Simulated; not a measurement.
Compare A (`CCCCC(=O)CC`) with its isomer B (`C[C@H]1CC[C@@H](O)CC1`).

Isolated molecules relaxed with PBE0-D4/def2-TZVP; ΔE leaves out vibrations. CCSD(T)/CBS is the MP2 limit (def2-TZVPP, def2-QZVPP) plus CCSD(T) − MP2 in def2-TZVPP, frozen cores. DFT in def2-TZVPP. B3LYP here is the variant with VWN-RPA as its local correlation; programs differ in this. Each species was taken in one conformer, which may not be the lowest.

A:

Z-matrix (Å, degrees):
```
C
C 1 1.518
H 1 1.092 2 111.5
H 1 1.094 2 111.2 3 -120.1
H 1 1.094 2 111.2 3 120.2
C 2 1.520 1 112.5 3 -179.8
H 2 1.095 1 109.8 3 57.7
H 2 1.096 1 109.9 3 -58.0
C 6 1.531 2 113.7 1 178.5
H 6 1.095 2 109.4 1 57.4
H 6 1.096 2 109.5 1 -58.2
C 9 1.509 6 112.1 2 62.7
H 9 1.092 6 110.2 2 -57.5
H 9 1.096 6 109.1 2 -176.6
O 12 1.208 9 121.9 6 -105.1
C 12 1.512 9 117.2 6 76.1
C 16 1.527 12 109.9 9 92.4
H 16 1.093 12 110.6 9 -29.1
H 16 1.092 12 107.9 9 -147.7
H 17 1.091 16 110.5 12 59.3
H 17 1.093 16 111.5 12 -60.9
H 17 1.091 16 110.7 12 179.2
```

B:

Z-matrix (Å, degrees):
```
C
C 1 1.518
H 1 1.093 2 111.4
H 1 1.093 2 111.4 3 -120.6
H 1 1.095 2 110.7 3 119.7
C 2 1.525 1 111.7 3 -57.9
C 2 1.525 1 111.7 3 178.5
H 2 1.100 1 108.4 3 60.3
C 6 1.523 2 112.2 1 -179.3
H 6 1.095 2 110.0 1 57.8
H 6 1.100 2 108.9 1 -57.2
C 7 1.523 2 112.2 1 179.3
H 7 1.094 2 110.1 1 -57.8
H 7 1.100 2 108.9 1 57.2
C 9 1.524 6 112.0 2 55.3
H 9 1.093 6 110.8 2 177.3
H 9 1.096 6 109.2 2 -64.9
H 12 1.093 7 110.8 2 -177.3
H 12 1.096 7 109.2 2 64.9
O 15 1.419 9 111.7 6 71.1
H 15 1.094 9 109.2 6 -174.2
H 20 0.961 15 108.4 9 -62.3
```

(1) Which isomer does CCSD(T)/CBS put lower? Give the gap. (Best estimate.)

(2) Give E(B) − E(A) in kcal/mol with ωB97M-V, B2PLYP, CCSD(T)/def2-SVP, B3LYP-D4, PBE0-D4, BLYP-D4, LDA (SPW92). (Best estimate.)

Largest T1 diagnostic: 0.011.

## Answers

(1) The program gave: B, by 7.7 kcal/mol.

(2) Computed: ωB97M-V -7.0, B2PLYP -2.6, CCSD(T)/def2-SVP -5.3, B3LYP-D4 -2.6, PBE0-D4 -8.3, BLYP-D4 0.5, LDA (SPW92) -15.0. The order is the other way round with BLYP-D4.

From PBE to PBE0 (25 % exact exchange), in def2-TZVPP and without D4, E(B) − E(A) moves by −3.7 kcal/mol. The D4 term adds −2.9 kcal/mol with B3LYP and −1.5 kcal/mol with PBE0; it sums over pairs of atoms, weighted by their polarisabilities, and B3LYP, whose exchange is more repulsive, gets the larger term.

Wall times of runs on species here (22 atoms): PBE0-D4/def2-TZVPP single point (2 runs), 2.4 to 2.8 s each; BLYP-D4/def2-TZVPP single point (2 runs), 2.9 to 3.4 s each; B3LYP-D4/def2-TZVPP single point (2 runs), 3.1 to 4.3 s each; wB97M-V/def2-TZVPP single point (2 runs), 5 to 8.5 s each; MP2/def2-QZVPP single point (2 runs), 13 to 15 s each; CCSD(T)/def2-TZVPP single point (2 runs), 25 to 36 s each. They ran on one NVIDIA H100 GPU, with 2 threads of AMD EPYC 7R13. The hosts and some GPUs were shared, and the program was a development build.
